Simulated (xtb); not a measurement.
Intended: C2H4N (SMILES [CH2]N=C), doublet, geometry from GFN2-xTB, atoms displaced at random by about 0.06 Å a coordinate, GFN2-xTB in xtb 6.7.1.

The xtb input:
```
$ xtb mol.xyz --gfn 2 --chrg 0 --uhf 1 --ohess --iterations 3 --json

# file mol.xyz
7

C      1.08527757    -0.35251324    -0.18399919
N      0.02753495     0.45237529    -0.08176999
C     -1.16243568     0.07570119     0.27664080
H      1.27244824    -1.26179232    -0.41675051
H      2.05157384     0.33672161    -0.30509159
H     -1.97641241     0.58055381     0.05434029
H     -1.30333917    -0.91328873     0.97304480
```

What the program printed (banner, timings and long lists left out):

```
          :  Broyden damping             0.4000000          :
          :  net charge                          0          :
          :  unpaired electrons                  1          :
          ...................................................

 iter      E             dE          RMSdq      gap      omega  full diag
   1     -9.2285394 -0.922854E+01  0.429E+00    3.12       0.0  T
   2     -9.2530697 -0.245303E-01  0.335E+00    2.64       1.0  T
   3     -9.2609945 -0.792483E-02  0.182E+00    2.77       1.0  T

   *** convergence criteria cannot be satisfied within 3 iterations ***

         #    Occupation            Energy/Eh            Energy/eV
      -------------------------------------------------------------
         1        2.0000           -0.6485327             -17.6475
       ...           ...                  ...                  ...
         3        2.0000           -0.5631157             -15.3232
         4        2.0000           -0.5225133             -14.2183
         5        2.0000           -0.5182472             -14.1022
         6        2.0000           -0.4960605             -13.4985
         7        2.0000           -0.4496386             -12.2353
ERROR STOP

Error termination. Backtrace:
         8        2.0000           -0.4023575             -10.9487
         9        1.0000           -0.3259436              -8.8694 (HOMO)
        10                         -0.2240979              -6.0980 (LUMO)
        11                          0.0240266               0.6538
        12                          0.0558721               1.5204
        13                          0.1879709               5.1149
        14                          0.3815487              10.3825
       ...                                ...                  ...
        16                          0.6518845              17.7387
      -------------------------------------------------------------
                  HL-Gap            0.1018457 Eh            2.7714 eV
             Fermi-level           -0.3195856 Eh           -8.6964 eV

########################################################################
[ERROR] Program stopped due to fatal error
-3- Single point calculation terminated
-2- xtb_calculator_singlepoint: Electronic structure method terminated
-1- scf: Self consistent charge iterator did not converge
########################################################################

abnormal termination of xtb
```

Problem. Find the mistake and give the fix.

Solution. --iterations 3 is too few SCF cycles. The run doesn't converge: `-1- scf: Self consistent charge iterator did not converge`. Mend: leave the default.
```diff
-$ xtb mol.xyz --gfn 2 --chrg 0 --uhf 1 --ohess --iterations 3 --json
+$ xtb mol.xyz --gfn 2 --chrg 0 --uhf 1 --ohess --json
```
The mended run converges to -9.14387 Eh.
